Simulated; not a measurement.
Results of a calculation; reference values are marked as such.
Species: Tl10+. Configuration: [Xe] 4f14 5d3. Level of theory: Dirac Kohn-Sham, PBE, spin-unpolarised, spherical densities, finite nucleus; open shells are shared between the two j in proportion to 2j + 1; Fermi nuclear charge, rms radius 5.4759 fm (a radial shooting solver on a logarithmic mesh with Libxc functionals).

Normalised radial functions P(r) = r R(r) (large component), r in bohr:

r	5s1/2	4f7/2	5p1/2
0.0009424	0.0900	0.0000	0.0110
0.001237	0.1090	0.0000	0.0145
0.001624	0.1307	0.0000	0.0193
0.002148	0.1555	0.0000	0.0261
0.00282	0.1809	0.0000	0.0355
0.003701	0.2054	0.0000	0.0486
0.004897	0.2258	0.0000	0.0676
0.006428	0.2351	0.0000	0.0932
0.008505	0.2255	0.0001	0.1289
0.01116	0.1875	0.0002	0.1740
0.01465	0.1121	0.0006	0.2282
0.01939	-0.0081	0.0016	0.2871
0.02545	-0.1549	0.0043	0.3321
0.03367	-0.2981	0.0112	0.3376
0.0442	-0.3624	0.0273	0.2667
0.05801	-0.2769	0.0632	0.0926
0.07676	-0.0025	0.1402	-0.1763
0.1007	0.3435	0.2808	-0.4196
0.1322	0.5172	0.5116	-0.4632
0.175	0.2624	0.8424	-0.1556
0.2297	-0.3283	1.1945	0.3706
0.3039	-0.7426	1.4591	0.7022
0.3989	-0.4303	1.4896	0.4162
0.5236	0.4567	1.2635	-0.3730
0.6927	1.2081	0.8644	-1.1042
0.9093	1.2392	0.4728	-1.2333
1.193	0.7522	0.1936	-0.8361
1.579	0.2629	0.0520	-0.3401
2.073	0.0519	0.0088	-0.0816
2.743	0.0045	0.0007	-0.0091
3.6	0.0002	0.0000	-0.0004

5s1/2: eigenvalue -294.19 eV, 4 radial nodes at r = 0.0191, 0.0769, 0.199, 0.460 bohr, <r> = 0.852 bohr, 90 % of the charge inside 1.20 bohr. 4f7/2: eigenvalue -281.67 eV, 0 radial nodes, <r> = 0.466 bohr, 90 % of the charge inside 0.740 bohr. 5p1/2: eigenvalue -252.77 eV, 3 radial nodes at r = 0.0644, 0.190, 0.465 bohr, <r> = 0.899 bohr, 90 % of the charge inside 1.28 bohr.

Timing: the run behind this needed 0.15 s (wall time) on one thread (processor not recorded).
